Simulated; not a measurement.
Consider the substitution at a C–C bond: `C=C(C)CC` + `[SiH3]S` → `C=C(C)S[SiH3]` + ethane.

Computed with an electronic-structure code on PBE0-D4/def2-TZVP structures; ΔE is electronic, products minus reactants. CCSD(T)/CBS is the MP2 limit (def2-TZVPP, def2-QZVPP) plus CCSD(T) − MP2 in def2-TZVPP, frozen cores. This one scheme is used for every species. Functionals use def2-TZVPP. B3LYP here is the variant with VWN-RPA as its local correlation; programs differ in this. One conformer a species, not always the lowest.

`C=C(C)CC`:

Cartesian coordinates in Å:
```
C 0.103 -1.031 1.630
C 0.344 -0.299 0.546
C 1.459 -0.629 -0.396
C -0.489 0.904 0.211
C -1.261 0.771 -1.097
H -0.705 -0.783 2.310
H 0.705 -1.900 1.874
H 2.043 -1.479 -0.042
H 1.079 -0.872 -1.394
H 2.131 0.227 -0.517
H -1.187 1.094 1.030
H 0.167 1.782 0.147
H -1.922 -0.099 -1.070
H -1.875 1.656 -1.276
H -0.593 0.657 -1.954
```

`[SiH3]S`:

Z-matrix (Å, degrees):
```
Si
S 1 2.137
H 1 1.485 2 111.6
H 1 1.485 2 111.6 3 -122.0
H 1 1.482 2 104.8 3 119.0
H 2 1.344 1 94.7 3 60.9
```

`C=C(C)S[SiH3]`:

```xyz
13

C    -1.144   -0.738    1.085
C    -0.796   -0.194   -0.075
C    -1.290    1.123   -0.572
S     0.307   -1.063   -1.190
Si    2.118   -0.495   -0.223
H    -1.823   -0.218    1.753
H    -0.770   -1.705    1.396
H    -1.972    1.582    0.147
H    -0.455    1.806   -0.753
H    -1.811    1.002   -1.525
H     2.246   -1.138    1.110
H     3.226   -0.942   -1.105
H     2.166    0.980   -0.049
```

`CC`:

```xyz
8

C    -0.649   -0.364   -0.151
C     0.649    0.364    0.151
H    -0.481   -1.433   -0.302
H    -1.366   -0.257    0.667
H    -1.124    0.024   -1.055
H     0.481    1.433    0.302
H     1.366    0.257   -0.667
H     1.124   -0.024    1.055
```

Task: Is it downhill or uphill in electronic energy at CCSD(T)/CBS, and by how much? (Best estimate.)

Result: the program gave: Uphill: ΔE = +2.0 kcal/mol.

Task: What do these levels give: PBE-D4, r2SCAN-D4, PBE0-D4, B3LYP-D4, ωB97X-V, r2SCAN, PBE0, HF/def2-TZVPP, MP2/def2-TZVPP, CCSD/def2-TZVPP, HF/CBS(def2), CCSD/CBS(def2)? (Estimate.)

Result: the program gave: PBE-D4 0.4, r2SCAN-D4 1.2, PBE0-D4 1.4, B3LYP-D4 0.9, ωB97X-V 2.2, r2SCAN 1.3, PBE0 2.0, HF/def2-TZVPP 4.1, MP2/def2-TZVPP 1.3, CCSD/def2-TZVPP 3.3, HF/CBS(def2) 4.2, CCSD/CBS(def2) 2.7 kcal/mol.

Largest T1 diagnostic among the species: 0.011.

The D4 term adds −1.2 kcal/mol with B3LYP and −0.6 kcal/mol with PBE0; it sums over pairs of atoms, weighted by their polarisabilities, and B3LYP, whose exchange is more repulsive, gets the larger term. From PBE to PBE0 (25 % exact exchange), in def2-TZVPP and without D4, ΔE moves by +0.9 kcal/mol. In def2-TZVPP, CCSD(T) changes the Hartree–Fock value by −1.6 kcal/mol (the triples alone add −0.7 kcal/mol) and MP2 changes it by −2.8 kcal/mol.

Wall times of runs on species here (6 to 15 atoms): PBE-D4/def2-TZVPP single point (4 runs), 0.75 to 3.4 s each on 2 to 4 threads; B3LYP-D4/def2-TZVPP single point (4 runs), 0.9 to 7.5 s each on 2 to 4 threads; wB97X-V/def2-TZVPP single point (4 runs), 2.4 to 11 s each on 2 to 4 threads; PBE0-D4/def2-TZVP relaxation (4 runs), 2.7 s to 1.7 min each on 2 to 4 threads; MP2/def2-QZVPP single point (3 runs), 5.5 to 46 s each on 2 to 4 threads; CCSD(T)/def2-QZVPP single point, 4.8 min on 2 threads. The processor was Arm Neoverse V1 (where recorded). Some hosts were shared, and the program was a development build.
